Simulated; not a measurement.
The numbers below are computed, except where a source is named.
Ionisation ladder of lawrencium, from Lr XXIV to Lr XXXVI. Each ion is in the ground configuration listed by NIST, and IE = E(next ion) - E(this ion). Code: a radial shooting solver on a logarithmic mesh with Libxc functionals. Model: scalar-relativistic Kohn-Sham, SCAN, spin-unpolarised, spherical densities, finite nucleus; meta-GGA in the generalised Kohn-Sham scheme; Fermi nuclear charge, rms radius 5.95 fm (estimated from 0.836 A^(1/3) + 0.57 fm).

species,configuration,"IE, Delta-SCF (eV)",<r> HOMO (bohr),"IE, NIST (eV)",kind,error (eV)
Lr XXIV,[Xe] 4f14 5d10 5f1 6s1,531.89,0.720,540,theory,-8.1
Lr XXV,[Xe] 4f14 5d10 5f1,549.70,0.713,560,theory,-10.3
Lr XXVI,[Xe] 4f14 5d10,757.29,0.639,745,theory,+12.3
Lr XXVII,[Xe] 4f14 5d9,792.41,0.634,779,theory,+13.4
Lr XXVIII,[Xe] 4f14 5d8,827.91,0.629,814,theory,+13.9
Lr XXIX,[Xe] 4f14 5d7,863.76,0.624,852,theory,+11.8
Lr XXX,[Xe] 4f14 5d6,899.94,0.620,888,theory,+11.9
Lr XXXI,[Xe] 4f14 5d5,936.50,0.615,922,theory,+14.5
Lr XXXII,[Xe] 4f14 5d4,973.39,0.611,985,theory,-11.6
Lr XXXIII,[Xe] 4f14 5d3,1010.6,0.606,1020,theory,-9.4
Lr XXXIV,[Xe] 4f14 5d2,1048.1,0.602,1061,theory,-12.9
Lr XXXV,[Xe] 4f14 5d1,1085.8,0.597,1098,theory,-12.2
Lr XXXVI,[Xe] 4f14,1315.7,0.555,1280,theory,+35.7

Reference values: NIST Atomic Spectra Database (exp. = measured, semi-emp. = semi-empirical, theory = theoretical value adopted there). The ionisation energy per charge of the ion left behind rises most, in proportion, at Lr XXVI ([Xe] 4f14 5d10), from 21.988 to 29.127 eV. Spin polarisation and multiplet splitting are left out, so open shells lie too high by an amount that depends on their filling. Spin-orbit splitting is averaged out at the scalar-relativistic level.

Beside tabulated values, note that spin-unpolarised runs miss the spin-polarisation part of the exchange energy of open shells, and scalar-relativistic runs lack spin-orbit coupling.

Time and hardware: 14 timed runs behind this took 0.13 to 4.3 s of wall time each (median 0.16 s), on one thread (processor not recorded).
